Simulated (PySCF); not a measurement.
H2AlCl2FO, singlet, geometry from GFN2-xTB (such geometries of metal compounds can be far from the true shape).

Input for PySCF:
```python
from pyscf import gto, scf, mcscf
import numpy

mol = gto.M(
    atom='''
Al    0.25641555   -0.00623480   -0.02460383
F     1.73776072   -0.77934312   -0.06565176
Cl   -0.16802856    0.99881769    1.69976272
Cl   -0.52108682    0.50191084   -1.84144997
O    -0.72988078   -1.73315134    0.31628197
H    -0.64895841   -2.16110051    1.17548514
H    -0.77028282   -2.39093341   -0.38634190
''',
    basis='6-31g',
    verbose=4,
)

mf = scf.RHF(mol)
mf.kernel()
mc = mcscf.CASSCF(mf, 3, 4)
mc.kernel()
occ = numpy.linalg.eigvalsh(mc.fcisolver.make_rdm1(mc.ci, mc.ncas, mc.nelecas))[::-1]
ss = mc.fcisolver.spin_square(mc.ci, mc.ncas, mc.nelecas)[0]
print('natural occupations', occ.round(4), ' <S^2>', round(ss, 4))
```

Question: What does this run give for the SCF-reference dipole moment, SCF-reference HOMO energy, SCF-reference HOMO-LUMO gap, SCF-reference Mulliken (on the basis functions themselves) charges in atom order, total energy, natural occupations of the active orbitals?

Answer: 
```json
{
  "SCF-reference dipole moment": "5.96 D",
  "SCF-reference HOMO energy": "-12.59 eV",
  "SCF-reference HOMO-LUMO gap": "15.13 eV",
  "SCF-reference Mulliken (on the basis functions themselves) charges in atom order": "Al1 1.39, F2 -0.65, Cl3 -0.43, Cl4 -0.43, O5 -0.88, H6 0.50, H7 0.50",
  "total_energy": "-1336.4759 Eh",
  "natural_occupations_of_the_active_orbitals": "2.00, 1.99, 0.01"
}
```
